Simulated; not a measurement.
Results of a calculation; reference values are marked as such.
Tb, configuration [Xe] 4f9 6s2 (the NIST ground configuration). Code: a radial shooting solver on a logarithmic mesh with Libxc functionals. Model: Dirac Kohn-Sham, RPBE, spin-unpolarised, spherical densities, finite nucleus; open shells fill j = l - 1/2 first; Fermi nuclear charge, rms radius 5.06 fm.

Spin-orbit splittings of the eigenvalues, e(l+1/2) - e(l-1/2), with zeta = 2 splitting/(2l+1) and mean radii in bohr:

| shell | occ. | splitting (eV) | zeta (eV) | <r> j=l-1/2 | <r> j=l+1/2 |
|---|---|---|---|---|---|
| 2p | 6 | 746.5 | 497.7 | 0.07589 | 0.08284 |
| 3p | 6 | 154.1 | 102.7 | 0.2286 | 0.2418 |
| 3d | 10 | 33.62 | 13.45 | 0.2141 | 0.2182 |
| 4p | 6 | 34.27 | 22.85 | 0.5528 | 0.5829 |
| 4d | 10 | 6.189 | 2.476 | 0.6177 | 0.6285 |
| 4f | 9 | 0.7805 | 0.2230 | 0.9012 | 0.9244 |
| 5p | 6 | 4.358 | 2.905 | 1.501 | 1.606 |
| 5d | 0 | 0.1830 | 0.07321 | 3.419 | 3.617 |
| 6p | 0 | 0.1918 | 0.1278 | 5.824 | 6.223 |

Timing: the calculation behind this took 0.21 s (wall time) on one thread (processor not recorded).
